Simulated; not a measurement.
Values are calculated unless marked as measured or tabulated.
At49+, configuration [Kr] (the NIST ground configuration). Level of theory: non-relativistic Kohn-Sham, PBE, spin-polarised, spherical densities, point nucleus; relativity is left out, which matters for an element this heavy (a radial shooting solver on a logarithmic mesh with Libxc functionals).

Unscreened Slater integrals over Kohn-Sham orbitals (eV). They are taken over the spin-up orbitals. Empty in this configuration: 4d.

integral    value
F0(4p,4p)  68.780
F2(4p,4p)  35.868
F0(4p,4s)  68.270
G1(4p,4s)  45.786
F0(4p,3d)  87.341
F2(4p,3d)  25.011
G1(4p,3d)  8.0609
G3(4p,3d)  8.1551
F0(4p,3p)  85.210
F2(4p,3p)  27.400
G0(4p,3p)  7.2688
G2(4p,3p)  8.8219
F0(4p,4d)  70.043
F2(4p,4d)  35.757
G1(4p,4d)  42.989
G3(4p,4d)  27.965
F0(4s,4s)  67.825
F0(4s,3d)  85.881
G2(4s,3d)  7.6017
F0(4s,3p)  83.878
G1(4s,3p)  8.5661
F0(4s,4d)  69.490
G2(4s,4d)  32.650
F0(3d,3d)  162.42
F2(3d,3d)  83.775
F4(3d,3d)  54.140
F0(3d,3p)  148.34
F2(3d,3p)  70.890
G1(3d,3p)  74.066
G3(3d,3p)  49.881
F0(3d,4d)  91.302
F2(3d,4d)  27.866
F4(3d,4d)  14.149
G0(3d,4d)  8.6529
G2(3d,4d)  11.237
G4(3d,4d)  8.9424
F0(3p,3p)  140.02
F2(3p,3p)  70.667
F0(3p,4d)  88.239
F2(3p,4d)  28.676
G1(3p,4d)  7.4690
G3(3p,4d)  7.5749
F0(4d,4d)  71.688
F2(4d,4d)  36.585
F4(4d,4d)  25.006

The run behind this took 0.2 s of wall time on one thread (processor not recorded).
